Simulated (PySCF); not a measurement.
Run record: excited-state job, `C#C/C=C(\[SiH2]F)SC`.

Computed with TDDFT B3LYP/def2-SVPD, vertical, gas phase, core orbitals frozen in the response (PySCF 2.14.0, density-fitted response routines). Geometry: GFN2-xTB. The input is one job of a driver script: a line of settings, then coordinates in Å.

Command:
```bash
OMP_NUM_THREADS=1 python probes_run.py task.json out
```

Input:
```
{"job": {"kind": "uv", "xc": "B3LYP", "basis": "def2-SVPD", "nstates": 8, "ntriplets": 3}, "charge": 0, "multiplicity": 1}
C      3.517737    -0.577772     0.759431
C      2.388757    -0.225159     0.979663
C      1.102863     0.224671     1.311470
C      0.014383     0.090476     0.528780
Si     0.049293    -0.800294    -1.135941
F     -0.448182     0.227854    -2.278807
S     -1.504767     0.662336     1.234301
C     -2.606921     0.869666    -0.194382
H      4.495960    -0.891850     0.548374
H      1.018903     0.709243     2.278249
H     -0.933702    -1.876013    -1.170482
H      1.397282    -1.163664    -1.518716
H     -3.517714     1.311025     0.199337
H     -2.151087     1.539515    -0.915627
H     -2.827217    -0.092045    -0.647562
```

Question: Give the output.

Answer: 
```
coarse grid: 14104 points
cycle   1  E = -981.6558364266  dE =  8.444e-01  |g| = 6.136e-01  |ddm| = 1.360e+01
cycle   2  E = -981.5679615984  dE =  8.787e-02  |g| = 9.549e-01  |ddm| = 3.255e+00
cycle   3  E = -981.7314688298  dE = -1.635e-01  |g| = 1.241e-01  |ddm| = 1.338e+00
cycle   4  E = -981.7344915109  dE = -3.023e-03  |g| = 4.934e-02  |ddm| = 3.163e-01
cycle   5  E = -981.7349449310  dE = -4.534e-04  |g| = 2.835e-02  |ddm| = 1.213e-01
cycle   6  E = -981.7351525880  dE = -2.077e-04  |g| = 6.025e-03  |ddm| = 5.355e-02
cycle   7  E = -981.7351607192  dE = -8.131e-06  |g| = 2.609e-03  |ddm| = 1.357e-02
final grid: 128920 points
cycle   8  E = -981.8591349154  dE = -2.904e-05  |g| = 6.806e-03  |ddm| = 1.392e-01
cycle   9  E = -981.8591043805  dE =  3.053e-05  |g| = 1.295e-02  |ddm| = 3.352e-02
cycle  10  E = -981.8591457928  dE = -4.141e-05  |g| = 1.869e-03  |ddm| = 2.247e-02
cycle  11  E = -981.8591466923  dE = -8.995e-07  |g| = 4.108e-04  |ddm| = 3.083e-03
cycle  12  E = -981.8591467289  dE = -3.665e-08  |g| = 1.689e-04  |ddm| = 8.695e-04
cycle  13  E = -981.8591467360  dE = -7.063e-09  |g| = 5.873e-05  |ddm| = 3.858e-04
cycle  14  E = -981.8591467370  dE = -1.051e-09  |g| = 1.103e-05  |ddm| = 1.571e-04
cycle  15  E = -981.8591467371  dE = -2.524e-11  |g| = 4.165e-06  |ddm| = 2.696e-05
converged SCF energy = -981.8591467371

Static polarisability (au): isotropic 113.732, principal 72.137 96.830 172.228

Singlet excitations
state   eV       nm        f      main configurations
  1   3.8897    318.8   0.22850   H->L 0.94
  2   4.8166    257.4   0.01295   H->L+1 0.53, H-1->L 0.40
  3   4.8646    254.9   0.01205   H-1->L 0.52, H->L+1 0.38
  4   5.3921    229.9   0.01935   H-2->L 0.61, H->L+2 0.22
  5   5.5339    224.0   0.03222   H->L+2 0.52, H->L+3 0.33
  6   5.6335    220.1   0.09960   H->L+3 0.56, H->L+2 0.18, H-2->L 0.14
  7   5.8253    212.8   0.00733   H-3->L 0.86
  8   5.8372    212.4   0.00937   H->L+4 0.78

Triplet excitations (Tamm-Dancoff, eV): 2.5862 4.4700 4.6271
```

The SCF starts on a coarse grid where the log names one; the energy can jump when the final grid takes over, and dE then counts from the start density on the new grid. H and L stand for HOMO and LUMO; the number after each pair is its weight.

Question: Give S1 in cm⁻¹ and kJ/mol.

Answer: 3.8897 eV × 8065.54 = 31373 cm⁻¹; × 96.485 = 375.3 kJ/mol.

In short: HOMO -6.10 eV, LUMO -1.85 eV; lowest singlet 3.89 eV; lowest triplet 2.59 eV (Tamm–Dancoff); mean polarisability 113.7 au.

On one thread of an Intel Xeon at 2.50 GHz (shared host), this took 1.9 min wall and 1.0 GiB of memory at its peak.

One conformer stands for the species.
Labels such as C1 count atoms from 1, the log's own numbers from 0.
